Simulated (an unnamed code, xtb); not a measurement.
One start relaxed at several levels (xtb for GFN2-xTB, else the unnamed code in def2-TZVP; the unnamed code runs restricted): C2H9ClSi2 (intended: SMILES C[SiH2][Si@@H](C)Cl), all coordinates scaled by 1.20.

```xyz
14

C      0.7436     1.5073    -1.8030
Si    -0.8536    -0.0231    -1.4550
Si    -1.0602    -0.4970     1.1729
C      0.9059    -1.2398     1.9459
Cl    -1.6737     1.6323     2.3557
H      0.8462     1.7521    -3.1073
H      1.9055     1.0471    -1.3444
H      0.4275     2.6308    -1.1630
H     -2.3937     0.5826    -2.0659
H     -0.4276    -1.5182    -2.2890
H     -2.3054    -1.7140     1.4575
H      1.8419    -0.3167     1.7363
H      0.8058    -1.4828     3.2507
H      1.2374    -2.3607     1.3088
```
Charge 0, spin multiplicity 1.

Bonds are judged by distance (1.2 times the sum of covalent radii, 1.32 for bridging hydrogen, 1.5 where pieces are held stiffly; atoms across a flat four-ring of two O, N, S or halogen bridges, and doubly bridged s-block atoms, are not joined).

```
level                                                   first stationary point  lowering from it (kcal/mol)  final structure  point group  Cl–Si bonds (Å)  C–Si bonds (Å)  Si–Si bonds (Å)  lowest mode (cm⁻¹)  rough cost (core-s, shared machine)
--------  --------------------------------------------------------------------  ---------------------------  ---------------  -----------  ---------------  --------------  ---------------  ------------------  -----------------------------------
GFN2-xTB  very flat minimum (lowest mode 6 cm⁻¹; its symmetry is not resolved)                          0.0       same bonds           C1            2.045  1.902 to 1.905            2.323                   6                                    -
PBE                                                                    minimum                          0.0       same bonds           C1            2.096  1.879 to 1.888            2.355                  39                                  400
PBE0                                                                   minimum                          0.0       same bonds           C1            2.080  1.867 to 1.876            2.345                  40                                  800
```
